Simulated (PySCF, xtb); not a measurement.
Sb(Cl)2(Et) (C2H5Cl2Sb), SMILES C[CH2][Sb]([Cl])[Cl]. Other conformers were not sampled.

Harmonic wavenumbers (cm⁻¹) from GFN2-xTB run with xtb at its own minimum, in rising order: 45, 95, 105, 140, 232, 241, 304, 320, 485, 711, 952, 998, 1079, 1208, 1221, 1412, 1445, 1494, 1501, 2997, 3001, 3011, 3019, 3028.

Question: What does PBE-D3(BJ)/def2-SVP in PySCF give at its own minimum? (An estimate is asked for; the answer gives what the named calculation found.)

Answer: 61, 96, 112, 141, 231, 250, 344, 350, 479, 669, 913, 935, 1027, 1153, 1190, 1340, 1378, 1420, 1428, 2962, 2990, 3041, 3056, 3068. Paired by order, the mean absolute difference is 35 cm⁻¹ and the zero-point energies are 41.5 and 40.9 kcal/mol.
